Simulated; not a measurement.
Geometry optimisation, DFT PBE, scalar-relativistic, plane waves, PAW.

The input (input.yaml):

```yaml
crystal:
  lattice:
    - [9.864, 0.0, 0.0]
    - [-4.932, 8.542475, 0.0]
    - [0.0, 0.0, 13.0]
  atoms:
    - { symbol: C, position: [0.0, 0.0, 0.0769231] }
    - { symbol: C, position: [0.1666667, 0.0833333, 0.0769231] }
    - { symbol: C, position: [0.0, 0.25, 0.0769231] }
    - { symbol: C, position: [0.1666667, 0.3333333, 0.0769231] }
    - { symbol: C, position: [0.0, 0.5, 0.0769231] }
    - { symbol: C, position: [0.1666667, 0.5833333, 0.0769231] }
    - { symbol: C, position: [0.0, 0.75, 0.0769231] }
    - { symbol: C, position: [0.1666667, 0.8333333, 0.0769231] }
    - { symbol: C, position: [0.25, 0.0, 0.0769231] }
    - { symbol: C, position: [0.4166667, 0.0833333, 0.0769231] }
    - { symbol: C, position: [0.25, 0.25, 0.0769231] }
    - { symbol: C, position: [0.4166667, 0.3333333, 0.0769231] }
    - { symbol: C, position: [0.25, 0.5, 0.0769231] }
    - { symbol: C, position: [0.4166667, 0.5833333, 0.0769231] }
    - { symbol: C, position: [0.25, 0.75, 0.0769231] }
    - { symbol: C, position: [0.4166667, 0.8333333, 0.0769231] }
    - { symbol: C, position: [0.5, 0.0, 0.0769231] }
    - { symbol: C, position: [0.6666667, 0.0833333, 0.0769231] }
    - { symbol: C, position: [0.5, 0.25, 0.0769231] }
    - { symbol: C, position: [0.6666667, 0.3333333, 0.0769231] }
    - { symbol: C, position: [0.5, 0.5, 0.0769231] }
    - { symbol: C, position: [0.6666667, 0.5833333, 0.0769231] }
    - { symbol: C, position: [0.5, 0.75, 0.0769231] }
    - { symbol: C, position: [0.6666667, 0.8333333, 0.0769231] }
    - { symbol: C, position: [0.75, 0.0, 0.0769231] }
    - { symbol: C, position: [0.9166667, 0.0833333, 0.0769231] }
    - { symbol: C, position: [0.75, 0.25, 0.0769231] }
    - { symbol: C, position: [0.9166667, 0.3333333, 0.0769231] }
    - { symbol: C, position: [0.75, 0.5, 0.0769231] }
    - { symbol: C, position: [0.9166667, 0.5833333, 0.0769231] }
    - { symbol: C, position: [0.75, 0.75, 0.0769231] }
    - { symbol: C, position: [0.9166667, 0.8333333, 0.0769231] }
    - { symbol: Cu, position: [0.8261438, 0.9279191, 0.2076923], spin: 1.0 }
magnetization:
  spin_polarized: true
basis:
  ecutwfc: 420.0
kpoints:
  mp_grid: { grid: [2, 2, 1] }
hamiltonian:
  xc: pbe
  pseudopotentials: { kind: paw, paw: { folder: soft_1 } }
scf:
  occupations: { method: gaussian, width: 0.02 }
  lower_state_search: "off"
relax:
  f_tol: 0.03
  max_steps: 60
  adjacent_minimum: "off"
```

Run as:

```bash
$ dft run input.yaml --threads 4 --pin off --max-ram 10240MiB --backend cpu --events-out ev --progress --plain --runs-dir out
```

Where does it end, and by what steps?

The run converged. The force dipped under the threshold on the way, but the program's further checks kept it going. Limits of this set-up: slab without dipole correction, a typed lattice constant that wasn't relaxed here. After 10 steps the energy has fallen by 0.440 eV; Cu33 moved furthest, 1.35 Å. Parted: C1–Cu33 (2.26 → 3.34 Å), C31–Cu33 (2.28 → 3.34 Å), C32–Cu33 (2.32 → 3.63 Å).

```
step  energy less start (eV)  largest force component (eV/Å)  accepted
   0                  0.0000                           1.697       yes
   1                 -0.0992                           1.269       yes
   2                 -0.2351                           0.467       yes
   3                 -0.2998                           0.202       yes
   4                 -0.3454                           0.158       yes
   5                 -0.3844                           0.152       yes
   6                 -0.4150                           0.093       yes
   7                 -0.4311                           0.051       yes
   8                 -0.4385                           0.019       yes
   9                 -0.4396                           0.016       yes
  10                 -0.4397                           0.014       yes
```

```xyz
33
Lattice="9.8640 0.0000 0.0000 -4.9320 8.5425 0.0000 0.0000 0.0000 13.0000" Properties=species:S:1:pos:R:3
C 0.038 -0.018 0.992
C 1.268 0.694 0.968
C -1.196 2.120 0.991
C 0.035 2.829 0.967
C -2.432 4.252 0.970
C -1.199 4.964 0.966
C -3.666 6.388 0.971
C -2.432 7.100 0.966
C 2.500 -0.020 0.962
C 3.731 0.694 0.967
C 1.268 2.117 0.965
C 2.500 2.828 0.962
C 0.033 4.252 0.962
C 1.267 4.962 0.967
C -1.199 6.388 0.970
C 0.032 7.099 0.987
C 4.962 -0.018 0.991
C 6.188 0.699 1.032
C 3.732 2.117 0.965
C 4.964 2.830 0.967
C 2.500 4.251 0.965
C 3.733 4.962 0.967
C 1.266 6.384 0.991
C 2.500 7.087 1.031
C 7.432 -0.019 1.117
C 8.676 0.699 1.031
C 6.196 2.120 0.991
C 7.432 2.830 0.988
C 4.966 4.253 0.962
C 6.198 4.964 0.966
C 3.734 6.384 0.991
C 4.967 7.099 0.988
Cu 2.491 8.536 3.227
```

Whether the end is a true minimum wasn't checked by a vibrational analysis.

The run took 4.3 min on 4 threads of Arm Neoverse V1, with other jobs on the host, peak memory 2.8 GiB.
